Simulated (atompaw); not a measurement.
# Cutoff test, H, PAW (atompaw)

H (Z = 1), PAW, made with atompaw 4.2.0.5 (PBE, scalar-relativistic). Core none, reference 1s1. Waves: 1s (bound): rc 1.00 bohr; 1s channel at 2.8 Ry: rc 1.00 bohr; 2p channel at -0.05 Ry: rc 1.00 bohr; 2p channel at 2.25 Ry: rc 1.00 bohr. Local part: bessel scheme, radius 0.85 bohr. Core correction: none. Augmentation charge: sinc compensation charge, radius 0.95 bohr; PAW radius 1.00 bohr; waves and projectors: custom polynom gramschmidtortho.

The pseudo-atom Hamiltonian at the reference potential is diagonalised in spherical Bessel functions j_l(qr) that vanish at 20 bohr, with q² up to the cutoff. All-electron valence levels (Ry): 1s -0.4772.

Problem. How do the lowest levels (Ry) of each channel move with the cutoff, and are there ghosts?

Solution.

| cutoff (Ry) | s #1 | s #2 | p #1 | d #1 | f #1 | f #2 | Σ f·Δε (mRy) |
| --- | --- | --- | --- | --- | --- | --- | --- |
| 8 | -0.4328 | 0.0121 | 0.0293 | 0.0770 | 0.1190 | 0.2589 | 44.4 |
| 10 | -0.4460 | 0.0114 | 0.0293 | 0.0770 | 0.1190 | 0.2589 | 31.2 |
| 12 | -0.4558 | 0.0109 | 0.0293 | 0.0770 | 0.1190 | 0.2589 | 21.4 |
| 15 | -0.4628 | 0.0105 | 0.0293 | 0.0770 | 0.1190 | 0.2589 | 14.4 |
| 18 | -0.4697 | 0.0102 | 0.0293 | 0.0770 | 0.1190 | 0.2589 | 7.5 |
| 21 | -0.4725 | 0.0100 | 0.0293 | 0.0770 | 0.1190 | 0.2589 | 4.7 |
| 25 | -0.4743 | 0.0099 | 0.0293 | 0.0770 | 0.1190 | 0.2589 | 2.9 |
| 30 | -0.4760 | 0.0099 | 0.0293 | 0.0770 | 0.1190 | 0.2589 | 1.3 |
| 35 | -0.4767 | 0.0098 | 0.0293 | 0.0770 | 0.1190 | 0.2589 | 0.5 |
| 40 | -0.4770 | 0.0098 | 0.0293 | 0.0770 | 0.1190 | 0.2589 | 0.2 |
| 45 | -0.4771 | 0.0098 | 0.0293 | 0.0770 | 0.1190 | 0.2589 | 0.1 |
| 400 | -0.4772 | 0.0098 | 0.0293 | 0.0770 | 0.1190 | 0.2589 | 0.0 |

Result: no extra level below or beside the all-electron valence levels (s, p, d, f tested); 10 mRy is reached at 18 Ry and 1 mRy at 35 Ry.

Cost: the atompaw run behind this needed 0.28 s on one thread (processor not recorded).
